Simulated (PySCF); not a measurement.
ScF₂, SMILES [F][Sc+][F], charge +1. Heavy atoms are numbered as in [Sc+:1]([F:2])[F:3].

Coordinates come from a ωB97X-D3(BJ)/def2-TZVP optimisation. The spin state was assumed, not searched. The isomer is the one that the SMILES or the coordinates give; other isomers of the formula were not compared.

All values below come from ωB97X/def2-TZVPD in PySCF.

Mulliken values depend strongly on the basis, most of all with diffuse functions as here. ESP charges are fitted to the potential on shells at 1.4 to 2.0 van der Waals radii. Atomic charges (e), one atom of each kind:

```
atom  ESP fit    IAO  meta-Löwdin  Mulliken
----  -------  -----  -----------  --------
Sc1      1.92   1.79         1.77      1.91
F2      -0.46  -0.39        -0.38     -0.46
```
